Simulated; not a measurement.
O$_{2}$, charge -1, doublet, at a GFN2-xTB geometry (a state made from the parent by changing its charge; the spin is typed, not shown lowest) (a gas-phase anion, which may not be bound at this level); MP2/def2-SVP run with an electronic-structure code.

A correct input:

Input for the program:
Input:
```yaml
crystal:
  periodic: [false, false, false]
  atoms:
    - {symbol: O, position_ang: [-0.00000000, -0.00000000, -0.67067238]}
    - {symbol: O, position_ang: [0.00000000, 0.00000000, 0.67067238]}
basis:
  gaussian:
    orbitals: def2-SVP
total_charge: -1
magnetization: {spin_polarized: true, initial_magnetization: 1}
correlation: {method: mp2}
```

It converges to -149.79518 Eh.

Edit:
```diff
 correlation: {method: mp2}
+kpoints:
+  mp_grid: {grid: [1, 1, 1]}
```

Q: What does the program do after this edit?

A: A plane-wave key was typed in a Gaussian-basis run. The program stops before any SCF cycle: `Error: invalid value for 'basis.gaussian': such a run doesn't read kpoints; remove what it names`.

Edit:
```diff
 total_charge: -1
-magnetization: {spin_polarized: true, initial_magnetization: 1}
+magnetization: {spin_polarized: true, initial_magnetization: 3}
 correlation: {method: mp2}
```

Q: Predict the outcome of the edited job.

A: 3 unpaired electrons were typed, another state of the same parity. The run ends without an error, but with the wrong result: -149.54888 Eh against -149.79518 Eh for the correct input (154.6 kcal/mol). Signs: <S^2> 3.78 in place of 0.77.

Edit:
```diff
   gaussian:
-    orbitals: def2-SVP
+  orbitals: def2-SVP
 total_charge: -1
```

Q: What does the program do after this edit?

A: The block under gaussian lost its indent. The program stops before any SCF cycle: `Error: YAML parse error: error: line 7 column 11: 'gaussian:' is empty; name the basis at 'orbitals', or remove the key`.

Edit:
```diff
 total_charge: -1
-magnetization: {spin_polarized: true, initial_magnetization: 1}
+magnetization: {spin_polarized: true, initial_magnetization: 2}
 correlation: {method: mp2}
```

Q: What does the program do after this edit?

A: initial_magnetization was given the multiplicity, not the unpaired electrons. The program stops before any SCF cycle: `Error: a molecule whose nuclei and cores have a total charge of 16 cannot have a net charge of -1 together with 2 unpaired electrons`.
